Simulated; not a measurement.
Consider the ligand exchange at a B–S bond: `BS[SiH](C)Cl` + CH₃NH₂ → `BNC` + `C[SiH](S)Cl`.

Program: an electronic-structure code. Geometries: PBE0-D4/def2-TZVP. ΔE: electronic, gas phase. CCSD(T)/CBS is the MP2 limit (def2-TZVPP, def2-QZVPP) plus CCSD(T) − MP2 in def2-TZVPP, frozen cores. Functionals use def2-TZVPP. One conformer a species, not always the lowest.

| level | ΔE (kcal/mol) |
| --- | --- |
| LDA (SPW92) | -18.1 |
| r2SCAN-D4 | -15.5 |
| PBE0-D4 | -15.2 |
| r2SCANh-D4 | -15.5 |
| r2SCAN0-D4 | -15.5 |
| ωB97X-V | -15.9 |
| r2SCANh | -15.7 |
| CCSD(T)/def2-SVP | -18.3 |

**Question.** What does CCSD(T)/CBS give? (Best estimate.)

**Answer.** The program gave: -15.4 kcal/mol. The listed levels differ from it by -2.7, -0.1, 0.2, -0.1, -0.1, -0.5, -0.3, -2.9 kcal/mol.

**Question.** What do rigid-rotor, harmonic-oscillator terms from PBE0-D4/def2-TZVP frequencies (298.15 K, 1 bar) make of the CCSD(T)/CBS value? (Estimate.)

**Answer.** The program gave: ΔZPE = -0.7 kcal/mol, ΔH = -16.4 kcal/mol, ΔS = -2 J/(mol·K), ΔG = -16.2 kcal/mol.

Largest T1 diagnostic among the species: 0.012.

Leaving LDA and LC-ωPBE aside and taking each functional with its dispersion term where it has one, the values, not all of them listed here, spread over 3.4 kcal/mol, from CAM-B3LYP-D4 to revPBE-D4. LDA lies −2.2 kcal/mol from PBE without D4. In def2-TZVPP, CCSD(T) changes the Hartree–Fock value by +1.2 kcal/mol (the triples alone add +0.4 kcal/mol) and MP2 changes it by +1.7 kcal/mol. The D4 term adds +0.9 kcal/mol with B3LYP and +0.5 kcal/mol with PBE0; it sums over pairs of atoms, weighted by their polarisabilities, and B3LYP, whose exchange is more repulsive, gets the larger term.

B3LYP here is the variant with VWN-RPA as its local correlation; programs differ in this.

CCSD(T)/CBS has its own doubt, a few kJ/mol and more with outer-core shells, so smaller differences from it don't rank the levels.

Wall times of runs on species here (7 to 11 atoms): revPBE-D4/def2-TZVPP single point (4 runs), 0.75 to 2.1 s each; PBE-D4/def2-TZVPP single point (4 runs), 0.9 to 3.4 s each; r2SCAN0-D4/def2-TZVPP single point (4 runs), 1.4 to 6.5 s each; r2SCAN-D4/def2-TZVPP single point (4 runs), 1.5 to 5 s each; MP2/def2-QZVPP single point (4 runs), 4.6 to 22 s each; PBE0-D4/def2-TZVP vibrational analysis (4 runs), 25 s to 2.1 min each. They ran on 2 to 4 threads of Arm Neoverse V2 (where recorded). Some hosts were shared with other jobs. The program was a development build.
